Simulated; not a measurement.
U, 92 electrons, occupied as [Rn] 5f3 6d1 7s2 (the NIST ground configuration).

All-electron calculation, scalar-relativistic Kohn-Sham, r2SCAN, spin-polarised, spherical densities, finite nucleus; open shells are filled with parallel spins first (spin-orbit coupling, left out, can overturn this in heavy ions); meta-GGA in the generalised Kohn-Sham scheme; Fermi nuclear charge, rms radius 5.8571 fm. Program: a radial shooting solver on a logarithmic mesh with Libxc functionals.

Energy parts (Ry):
part                        energy
total                  -55929.5098
kinetic                 65687.8959
electron-nucleus      -141493.6629
Hartree                 20820.4947
exchange-correlation     -944.2374

Orbitals (lengths in bohr, moments of r in powers of bohr; <r^-3> diverges for s and p1/2):
| orbital | occ. | eigenvalue (Ry) | <r^2> | <r^4> | <r> | <r^-3> |
|---|---|---|---|---|---|---|
| 1s down | 1 | -8529.573 | 0.0002620 | 1.962e-07 | 0.01366 | - |
| 1s up | 1 | -8529.572 | 0.0002620 | 1.962e-07 | 0.01366 | - |
| 2s up | 1 | -1597.589 | 0.003912 | 0.00002686 | 0.05732 | - |
| 2s down | 1 | -1597.589 | 0.003912 | 0.00002686 | 0.05732 | - |
| 2p up | 3 | -1327.963 | 0.003497 | 0.00002444 | 0.05340 | 47520 |
| 2p down | 3 | -1327.962 | 0.003497 | 0.00002444 | 0.05340 | 47520 |
| 3s up | 1 | -404.4818 | 0.02502 | 0.0009454 | 0.1478 | - |
| 3s down | 1 | -404.4549 | 0.02502 | 0.0009453 | 0.1478 | - |
| 3p up | 3 | -329.3484 | 0.02684 | 0.001128 | 0.1520 | 11550 |
| 3p down | 3 | -329.3206 | 0.02684 | 0.001128 | 0.1520 | 11550 |
| 3d up | 5 | -263.7986 | 0.02238 | 0.0008734 | 0.1384 | 1280 |
| 3d down | 5 | -263.7771 | 0.02238 | 0.0008733 | 0.1384 | 1280 |
| 4s up | 1 | -103.7085 | 0.1156 | 0.01910 | 0.3201 | - |
| 4s down | 1 | -103.6944 | 0.1156 | 0.01910 | 0.3202 | - |
| 4p up | 3 | -79.07052 | 0.1347 | 0.02647 | 0.3445 | 3035 |
| 4p down | 3 | -79.06085 | 0.1348 | 0.02648 | 0.3446 | 3033 |
| 4d up | 5 | -54.08136 | 0.1473 | 0.03343 | 0.3578 | 306.9 |
| 4d down | 5 | -54.06967 | 0.1473 | 0.03341 | 0.3578 | 306.8 |
| 4f up | 7 | -27.64269 | 0.1474 | 0.03888 | 0.3548 | 68.34 |
| 4f down | 7 | -27.61908 | 0.1473 | 0.03879 | 0.3547 | 68.32 |
| 5s up | 1 | -23.14361 | 0.5010 | 0.3519 | 0.6698 | - |
| 5s down | 1 | -23.06062 | 0.4992 | 0.3492 | 0.6685 | - |
| 5p up | 3 | -15.56906 | 0.6359 | 0.5780 | 0.7530 | 705.3 |
| 5p down | 3 | -15.45120 | 0.6329 | 0.5728 | 0.7512 | 711.0 |
| 5d up | 5 | -7.47856 | 0.8892 | 1.200 | 0.8848 | 58.35 |
| 5d down | 5 | -7.32450 | 0.8850 | 1.192 | 0.8824 | 58.96 |
| 6s up | 1 | -3.65884 | 2.438 | 8.551 | 1.477 | - |
| 6s down | 1 | -3.50449 | 2.466 | 8.771 | 1.485 | - |
| 6p up | 3 | -1.81923 | 3.720 | 20.86 | 1.817 | 114.8 |
| 6p down | 3 | -1.68574 | 3.773 | 21.69 | 1.829 | 112.3 |
| 7s up | 1 | -0.33717 | 17.98 | 492.9 | 3.994 | - |
| 5f up | 3 | -0.29411 | 2.780 | 19.60 | 1.483 | 5.479 |
| 7s down | 1 | -0.28446 | 21.02 | 684.2 | 4.312 | - |
| 6d up | 1 | -0.20168 | 11.90 | 272.7 | 3.159 | 3.962 |
| 5f down | 0 | -0.11992 | 3.062 | 28.48 | 1.532 | 5.386 |
| 6d down | 0 | -0.10678 | 14.95 | 449.0 | 3.506 | 3.281 |

The highest occupied level is 6d up at -2.744 eV. Spin moment in Bohr magnetons: 4. The electron density at the nucleus is 6.763e+06 e/bohr^3 (large components only). Summed over all electrons, <r^2> = 105.3 bohr^2, which gives a Langevin (diamagnetic) susceptibility term of -83.4 x 10^-6 cm^3/mol. For comparison, the ionisation energy in NIST's Atomic Spectra Database is 6.194 eV (measured). In exact Kohn-Sham theory the highest level is minus the ionisation energy, but local and semilocal functionals leave it too shallow, through self-interaction and a potential that decays too fast; potentials with the right tail come closer.

The calculation behind this needed 0.17 s of wall time on one thread (processor not recorded).
